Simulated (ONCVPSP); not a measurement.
## Plane-wave convergence, ONCV potential for Pa

protactinium (Pa), optimised norm-conserving Vanderbilt (ONCV), made with ONCVPSP 4.0.1 (PBE, scalar-relativistic). Core [Xe] 4f14 5d10, reference 5f2 6s2 6p6 6d1 7s2. Waves: 6s+7s: rc 2.65 bohr, ncon 4, nbas 9, qcut 3.5 1/bohr, 2 projectors; 6p: rc 2.45 bohr, ncon 3, nbas 8, qcut 5.5 1/bohr, 3 projectors, debl 1.5 Ha; 6d: rc 3.85 bohr, ncon 4, nbas 9, qcut 3.4 1/bohr, 2 projectors, debl 0.8 Ha; 5f: rc 1.30 bohr, ncon 4, nbas 9, qcut 8.4 1/bohr, 3 projectors, debl 3 Ha. Local part: polynomial inside 0.90 bohr (lpopt 1, dvloc0 0 Ha). Core correction: polynomial model core, fcfact 0.65.

For each optimised wave give the share of its norm inside rc, the residual kinetic energy above qcut (Ha) and the cutoffs (Ha) for errors of 10, 1, 0.1 and 0.01 mHa per electron.

```csv
wave,norm inside rc,residual KE,10 mHa,1 mHa,0.1 mHa,0.01 mHa
6s,0.979,1.1e-04,2.2,3.0,6.5,32.3
7s,0.116,2.9e-04,1.9,4.6,10.8,39.8
6p,0.840,6.5e-07,4.5,9.3,11.6,13.3
p projector 2,0.086,1.5e-06,3.8,9.4,11.9,13.8
p projector 3,0.130,1.7e-05,7.9,11.5,13.7,16.9
6d,0.709,4.7e-06,2.9,4.0,4.9,5.7
d projector 2,0.237,3.1e-05,3.4,4.6,5.4,7.0
5f,0.428,7.6e-03,34.2,126.8,203.2,258.2
f projector 2,0.080,9.9e-03,35.1,56.9,109.5,202.3
f projector 3,0.059,2.9e-02,39.5,62.8,196.2,300.9
```

The occupied waves need 127 Ha and 203 Ha for 1 and 0.1 mHa. Note: ghosts flagged at negative energy: s at -266.3 eV, p at -66.1 eV; GHOST(+) flagged for s at 58.0 eV. A true bound ghost makes a file unfit for plane-wave use. 1 of 4 tests not solved or not reliable.

Time and hardware: the ONCVPSP run behind this took 7.5 s of wall time on one thread (processor not recorded).
